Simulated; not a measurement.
Born–Oppenheimer molecular dynamics of CH6BFS (10 atoms, charge 0, multiplicity 1). It starts at the highest image of a converged band. Of that band: Neighbouring images differ by up to 1.8 eV, so the band resolves the path poorly. A vibrational analysis at the climbing image gives one clearly imaginary mode, 1417i cm⁻¹: a first-order saddle point.

Level of theory: RHF/def2-SVP.

```yaml
ensemble: NVE (velocity Verlet)
time_step: 0.5 fs
steps_asked: 200
starting_velocities_drawn_for: 300 K
seed: 4342
```

First frame:

```xyz
10
Properties=species:S:1:pos:R:3
B -0.102 0.230 0.230
H -0.417 -0.279 1.419
F 1.147 -0.159 -0.074
C -1.310 0.053 -0.774
H -1.451 -1.006 -1.007
H -2.252 0.438 -0.377
H -1.096 0.578 -1.708
S -0.037 2.238 0.913
H 1.245 2.224 1.286
H -0.299 0.749 1.549
```

Problem. What does the run give?

Solution. The run went to its last step.

| Property | Result |
| --- | --- |
| steps done | 200 |
| time covered | 100 fs |
| mean temperature over the second half | 1903 K |
| spread of the potential energy over the second half | 12.7 meV per atom |
| mean potential energy of the second half above the start | -165.7 meV per atom |

The conserved energy stayed within 0.12 meV per atom of its start (net change 0.019 meV per atom), so the integration is sound. The kinetic energy rose, since the run started high on the potential surface and went downhill. It ends in pieces (CH4BFS + H2), so much of that is their flight and rotation, not heat. A run of 0.1 ps of so small a system gives no equilibrium averages. The orbitals stay closed-shell, which can raise the energy where a bond breaks towards radicals; this wasn't checked here.

Problem. What happens to the structure?

Solution. Between its relaxed ends the band would form B1–S8, H2–H10 and break B1–H2, S8–H10. These pairs go: B1–S8 2.12 → 1.84 Å, H2–H10 1.04 → 0.74 Å, B1–H2 1.33 → 11.40 Å, S8–H10 1.64 → 12.76 Å. In the last frame they stand as after the step (other bonds may differ from the relaxed reactants and products). Also parted: B1–H10 1.43 → 11.90 Å. It ends as CH4BFS + H2. Pairs count as bonded within 1.25 times the sum of covalent radii (0.12 Å more for H–H). The details hang on the random start.

Problem. How do temperature and energy run in time?

Solution. 
```csv
time (fs),T (K),potential energy less start (eV),conserved less start (meV/atom)
0,300,0.000,0.00
8,377,-0.079,0.08
16,1398,-1.135,0.06
24,2063,-1.823,0.02
32,2004,-1.762,0.00
40,1745,-1.494,0.05
48,1698,-1.445,0.06
56,2006,-1.764,0.02
64,2056,-1.816,-0.02
72,1713,-1.460,0.10
80,1777,-1.527,0.00
88,1862,-1.615,0.05
96,2078,-1.839,0.00
```

Time of the run: 3.6 min on 1 thread of Arm Neoverse V2 (shared host), peak memory 0.16 GiB.
